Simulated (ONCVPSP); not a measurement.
# Before and after: ONCV potential for Pu

```json
{
 "Element": "plutonium (Pu)",
 "Generator": "ONCVPSP 4.0.1",
 "Type": "optimised norm-conserving Vanderbilt (ONCV)",
 "Functional": "LDA (Perdew-Zunger)",
 "Relativity": "scalar-relativistic",
 "Frozen core": "[Xe] 4f14 5d10",
 "Valence charge": "16",
 "Reference configuration": "5f6 6s2 6p6 7s2",
 "Partial waves": "6s+7s: rc 2.70 bohr, ncon 3, nbas 8, qcut 4 1/bohr, 2 projectors; 6p: rc 2.40 bohr, ncon 4, nbas 9, qcut 5.4 1/bohr, 2 projectors, debl 2.9 Ha; d scattering state at 0.29 Ha: rc 3.00 bohr, ncon 4, nbas 9, qcut 3 1/bohr, 1 projector; 5f: rc 1.25 bohr, ncon 4, nbas 7, qcut 7.9 1/bohr, 3 projectors, debl 2.3 Ha",
 "Local potential": "polynomial inside 0.80 bohr (lpopt 3, dvloc0 -1 Ha)",
 "Core correction": "Teter function, fcfact 5, rcfact 1.75"
}
```

In the d channel the program set the typed energies aside and used 0.050 Ha.

Change: local potential polynomial inside 0.80 bohr (lpopt 3, dvloc0 -1.5 Ha).

Cutoffs: the cutoffs (Ha) at which the residual kinetic energy of the hardest occupied pseudo-wave falls to 1 and 0.1 mHa per electron; they do not see the model core or the augmentation charge, which bear on the density cutoff. Errors are all-electron minus pseudo energies relative to the spin-unpolarised reference configuration.

Q: Predict the effect on cutoff, ghosts and configuration errors.

A: The potential gets neither clearly harder nor softer (124 Ha and 143 Ha → 124 Ha and 143 Ha); both files keep a bound ghost (d, p, s); the errors of the 3 common tests hardly move; the range in which the d phases agree narrows (upper end 3.7 → 1.5).

```csv
quantity,base,changed
"cutoff, loose",124 Ha,124 Ha
"cutoff, tight",143 Ha,143 Ha
bound ghosts,"s, p, d","s, p, d"
GHOST(+) flags under 300 eV,s at 34.2 eV,"s at 33.1 eV, f at 256.0 eV"
tests with a reliable result,3 of 4,3 of 4
"error for 5f6 6s2 6p6 7s1, meV [ΔE 6.58 eV]",-5.0,-5.0
"error for 5f6 6s2 6p6 7s0, meV [ΔE 18.56 eV]",-20,-20
"error for 5f6 6s2 6p6 6d1 7s1, meV [ΔE 2.59 eV]",-13,-13
s: phases at 2.75 bohr within 0.05 rad from the reference energy up to (Ha; the scan ends near 5),1.1,1.0
p: phases at 2.44 bohr within 0.05 rad from the reference energy up to (Ha; the scan ends near 5),to the end of the scan,to the end of the scan
d: phases at 3.04 bohr within 0.05 rad from the reference energy up to (Ha; the scan ends near 5),3.7,1.5
f: phases at 1.27 bohr within 0.05 rad from the reference energy up to (Ha; the scan ends near 5),to the end of the scan,to the end of the scan
"rms error of d²Exc/dni dnj with the model core, mHa",2.91,2.91
```

 A true bound ghost makes a file unfit for plane-wave use even where its test errors are small: the radial tests pick states by their node count and pass the ghost by.

The phases are scanned on a grid, which can step over a narrow ghost, so a range of agreement may be shorter than given.

Timing: two timed runs behind this needed 4.8 s of wall time each, on one thread (processor not recorded).
